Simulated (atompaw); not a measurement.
Ca (Z = 20) PAW (atompaw): all-electron and pseudo phase curves

```json
{"Element": "calcium", "Generator": "atompaw 4.2.0.5", "Type": "PAW", "Functional": "PBE", "Relativity": "scalar-relativistic", "Frozen core": "[Ne]", "Valence charge": "10", "Reference configuration": "3s2 3p6 3d0 4s2 4p0", "Partial waves": "3s (bound); 4s (bound); 3p (bound); 4p (bound, empty); 3d (bound, empty); 3d channel at 0.15 Ry", "Local potential": "troulliermartins scheme with l = 3 at 0 Ry, radius 2.00 bohr", "Core correction": "smooth core density matched at 2.45 bohr", "Augmentation charge": "besselshape compensation charge, radius 2.55 bohr; PAW radius 3.00 bohr; waves and projectors: bloechl"}
```

The phase is arctan(r·u′/u) with u = r·R(r), unwrapped; energies in Ry, scanned from -5 to 5 Ry. A pole is an energy at which the radial function vanishes at the test radius. The pseudo phase is shifted by a multiple of π to meet the all-electron one at the reference energy, and phase errors are pseudo minus all-electron; the curves can meet again beyond the range given. Levels narrower than the energy grid can be missing from the lists of poles. n/a: not evaluated, since a narrow level or a reset projector energy made the automatic matching unsafe.

Question: For each channel, where are the poles, and over which energies does the pseudopotential scatter like the atom?

Answer:

```json
{"channel": "s", "radius (bohr)": "3.02", "reference energy (Ry)": "-0.28", "poles, all-electron": "1.72", "poles, pseudo": "1.54", "unbroken range about the reference energy with phases within 0.05 rad": "n/a", "phase error 1 Ry above the reference energy (rad)": "n/a"}
{"channel": "p", "radius (bohr)": "3.02", "reference energy (Ry)": "-0.10", "poles, all-electron": "-2.01, 2.47", "poles, pseudo": "-2.01, 2.45", "unbroken range about the reference energy with phases within 0.05 rad": "below 4.5", "phase error 1 Ry above the reference energy (rad)": "-0.002"}
{"channel": "d", "radius (bohr)": "3.02", "reference energy (Ry)": "-0.14", "poles, all-electron": "0.15, 3.62", "poles, pseudo": "0.15, 3.88", "unbroken range about the reference energy with phases within 0.05 rad": "below 1.6", "phase error 1 Ry above the reference energy (rad)": "+0.001"}
```

Phases in the d channel:

| E (Ry) | all-electron | pseudo |
| --- | --- | --- |
| -5.00 | 1.423 | 1.423 |
| -4.52 | 1.415 | 1.415 |
| -4.04 | 1.406 | 1.407 |
| -3.56 | 1.395 | 1.396 |
| -3.08 | 1.382 | 1.383 |
| -2.60 | 1.365 | 1.366 |
| -2.12 | 1.343 | 1.343 |
| -1.64 | 1.310 | 1.310 |
| -1.16 | 1.254 | 1.254 |
| -0.68 | 1.120 | 1.120 |
| -0.20 | -0.221 | -0.221 |
| 0.28 | -1.673 | -1.673 |
| 0.76 | -1.908 | -1.908 |
| 1.24 | -2.304 | -2.294 |
| 1.72 | -3.618 | -3.559 |
| 2.20 | -4.353 | -4.322 |
| 2.68 | -4.556 | -4.534 |
| 3.16 | -4.652 | -4.630 |
| 3.64 | -4.715 | -4.689 |
| 4.12 | -4.767 | -4.733 |
| 4.60 | -4.823 | -4.772 |

The atompaw run behind this needed 6.3 s of wall time on one thread (processor not recorded).
